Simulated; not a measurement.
Reaction (redistribution): `N[BH][SbH2]` + `SC[SiH2]S` → `SC[SiH2][SbH2]` + `NBS`

Calculated with an electronic-structure code (gas phase, PBE0-D4/def2-TZVP geometries, no zero-point term in ΔE). CCSD(T)/CBS adds triple-zeta CCSD(T) − MP2 to the extrapolated MP2 energy (def2 sets, frozen cores). DFT in def2-TZVPP. Elements past krypton have def2 core potentials. For Sb outer-core shells are correlated without core-valence functions, which leaves a few kJ/mol of doubt a bond. Each species was taken in one conformer, which may not be the lowest.

| level | ΔE (kJ/mol) |
| --- | --- |
| PBE-D4 | -40.3 |
| PBE0-D4 | -39.1 |
| ωB97X-V | -34.1 |
| PBE | -41.4 |
| r2SCAN | -39.4 |
| SCS-MP2/def2-TZVPP | -32.7 |
| CCSD/def2-TZVPP | -33.3 |
| HF/def2-QZVPP | -35.6 |

**Question.** What does CCSD(T)/CBS give? (Best estimate.)

**Answer.** Computed: -33.2 kJ/mol. The listed levels differ from it by -7.1, -5.9, -0.9, -8.2, -6.2, 0.5, -0.1, -2.4 kJ/mol.

Largest T1 diagnostic among the species: 0.014.

CCSD(T)/CBS has its own doubt, a few kJ/mol and more with outer-core shells, so smaller differences from it don't rank the levels.

Wall times of runs on species here (7 to 11 atoms): PBE-D4/def2-TZVPP single point (4 runs), 2 to 3.5 s each; CCSD(T)/def2-TZVPP single point (4 runs), 18 s to 6.8 min each. They ran on 2 to 4 threads of Arm Neoverse V1 or Arm Neoverse V2 (where recorded). Some hosts were shared, so the times are rough. The program was a development build.
